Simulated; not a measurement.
Reactions of `C=CCN([SiH3])C=C`.

Program: an electronic-structure code. Geometries: PBE0-D4/def2-TZVP. ΔE: electronic, gas phase. CBS: MP2 limit from def2 TZ/QZ plus the TZ coupled-cluster correction, frozen cores. This one scheme is used for every species. Functionals use def2-TZVPP. B3LYP here is the variant with VWN-RPA as its local correlation; programs differ in this. Elements past krypton have def2 core potentials. For I, Sn outer-core shells are correlated without core-valence functions, which leaves a few kJ/mol of doubt a bond. One conformer a species, not always the lowest.

```json
{"reaction": "`C=CCN([SiH3])C=C` + `O[SiH2]I` → `C=C[SiH](O)I` + `C=CCN[SiH3]`", "HF/CBS(def2) (eV)": "-0.49", "r2SCAN-D4 (eV)": "-0.34", "B3LYP-D4 (eV)": "-0.34", "MP2/CBS(def2) (eV)": "-0.38"}
{"reaction": "`C=CCN([SiH3])C=C` + `[OH][SnH3]` → `C=C[O][SnH3]` + `C=CN(C)[SiH3]`", "HF/CBS(def2) (eV)": "0.09", "r2SCAN-D4 (eV)": "0.07", "B3LYP-D4 (eV)": "0.10", "MP2/CBS(def2) (eV)": "0.24"}
{"reaction": "`C=CCN([SiH3])C=C` + `[SiH3]S` → `C=CCS[SiH3]` + `C=CN[SiH3]`", "HF/CBS(def2) (eV)": "-0.20", "r2SCAN-D4 (eV)": "-0.20", "B3LYP-D4 (eV)": "-0.19", "MP2/CBS(def2) (eV)": "-0.19"}
{"reaction": "`C=CCN([SiH3])C=C` + `CCS` → `C=CCSCC` + `C=CN[SiH3]`", "HF/CBS(def2) (eV)": "-0.28", "r2SCAN-D4 (eV)": "-0.31", "B3LYP-D4 (eV)": "-0.27", "MP2/CBS(def2) (eV)": "-0.31"}
{"reaction": "`C=CCN([SiH3])C=C` + `NCF` → `C=CNCF` + `C=CN(C)[SiH3]`", "HF/CBS(def2) (eV)": "0.05", "r2SCAN-D4 (eV)": "0.00", "B3LYP-D4 (eV)": "0.03", "MP2/CBS(def2) (eV)": "0.11"}
{"reaction": "`C=CCN([SiH3])C=C` + H₂S → `C=CS` + `C=CCN[SiH3]`", "HF/CBS(def2) (eV)": "0.03", "r2SCAN-D4 (eV)": "0.14", "B3LYP-D4 (eV)": "0.16", "MP2/CBS(def2) (eV)": "0.16"}
```

Task: Give the CCSD(T)/CBS values in the same order. (Best estimate.)

Result: The calculation gave: -0.41, 0.20, -0.17, -0.27, 0.12, 0.15 eV.

Largest T1 diagnostic: 0.015, for `C=C[O][SnH3]`.

Wall times of runs on species here (3 to 18 atoms): PBE0-D4/def2-TZVPP single point (16 runs), 0.25 to 14 s each on 2 to 4 threads, plus one NVIDIA H100 GPU for 2 of the runs; PBE0-D4/def2-TZVP vibrational analysis (13 runs), 2.9 s to 4.2 min each on 2 to 4 threads, plus one NVIDIA H100 GPU for 2 of the runs. They ran on various AMD EPYC, Arm Neoverse and Intel Xeon processors (where recorded). Some hosts and some GPUs were shared, so the times are rough. The program was a development build.
